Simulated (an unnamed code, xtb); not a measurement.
Molecule: VO₂, net charge 0, doublet state. SMILES: [O]=[V]=[O]

Atoms: V1, O2, O3. Bonds: V1-O2, V1-O3.

Optimised bond lengths (Å) and angles (degrees) at several levels: GFN-FF with xtb; GFN1-xTB with xtb; HF/def2-TZVP with the unnamed code; PBE/def2-TZVP with the unnamed code; B3LYP-D3(BJ)/def2-TZVP with the unnamed code; PBE0/def2-TZVP with the unnamed code; wB97X-V/def2-TZVP with the unnamed code. The HF and DFT runs are unrestricted. The HF solution is heavily spin-contaminated (⟨S²⟩ = 2.66, against 0.76–0.77 for the four functionals), so its long-bonded, linear geometry belongs to a broken-symmetry solution, not to a pure doublet.

```csv
coordinate,GFN-FF,GFN1-xTB,HF/def2-TZVP,PBE/def2-TZVP,B3LYP-D3(BJ)/def2-TZVP,PBE0/def2-TZVP,wB97X-V/def2-TZVP
V1-O2,1.547,1.560,1.893,1.610,1.610,1.598,1.599
O2-V1-O3,180.0,124.1,179.8,110.0,115.9,116.4,119.6
```
